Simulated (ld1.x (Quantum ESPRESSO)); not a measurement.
U: PAW pseudisation with PBEsol, scalar-relativistic reference atom.

- Element: uranium (U)
- Generator: ld1.x (Quantum ESPRESSO) 7.5
- Type: PAW
- Functional: PBEsol
- Relativity: scalar-relativistic
- Frozen core: [Xe] 4f14 5d10
- Valence charge: 14
- Reference configuration: 5f4 6s2 6p6 6d0 7s2 7p0
- Partial waves: 6s (bound): rcut 1.90, rcutus 2.10 bohr; 7s (bound): rcut 1.90, rcutus 2.10 bohr; 6p (bound): rcut 3.25, rcutus 3.60 bohr; 7p (bound, empty): rcut 3.25, rcutus 3.60 bohr; 6d (bound, empty): rcut 0.70, rcutus 0.90 bohr; 6d channel at 0.25 Ry: rcut 0.70, rcutus 0.90 bohr; 5f (bound): rcut 1.25, rcutus 1.30 bohr; 5f channel at 0.3 Ry: rcut 1.25, rcutus 1.30 bohr
- Local potential: all-electron potential smoothed inside 1.35 bohr (lloc = -2)
- Core correction: Bessel-smoothed model core inside 0.45 bohr
- Augmentation charge: BESSEL, radius 0.65 bohr

All-electron outer shells of the reference configuration (PBEsol, scalar-relativistic, ld1.x):

```tsv
shell	level (eV)	outermost node (bohr)	outermost maximum (bohr)
5p	-203.32	0.41	0.71
5d	-95.31	0.43	0.80
6s	-45.41	0.78	1.35
6p	-21.34	0.89	1.63
7s	-3.85	1.77	3.59
6d	-1.62	1.08	2.53
7p	-1.01	2.27	5.16
5f	-0.83	0.44	1.08
```

Results:

| Quantity | Value |
| --- | --- |
| Ghost test | ghost state, extra bound levels that the all-electron valence spectrum of the same l lacks: d at -95.3 eV (p not tested); a true bound ghost makes a file unfit for plane-wave use (spherical-Bessel basis up to 400 Ry, 20 bohr box) |
| Configuration tests | test run stopped at test 1 of 7 (negative rho) |
| Lowest eigenvalue of the overlap operator | -0.62 (p channel); it is negative, so in a basis up to 400 Ry S is not positive definite and the file is unfit for use |

Note: ghost state, extra bound levels that the all-electron valence spectrum of the same l lacks: d at -95.3 eV (p not tested). A true bound ghost makes a file unfit for plane-wave use. Its overlap operator is not positive definite in a basis up to 400 Ry (lowest eigenvalue p -0.62), so the file is unfit for use: the generalised eigenproblem breaks down once the basis is large enough, and its test numbers describe a broken file. The 6d radius (0.90 bohr) lies inside the outermost node of the all-electron wave (1.08 bohr), which a nodeless pseudo-wave cannot match soundly.

Generation and tests took about 2.1 s on one core of a shared server CPU.
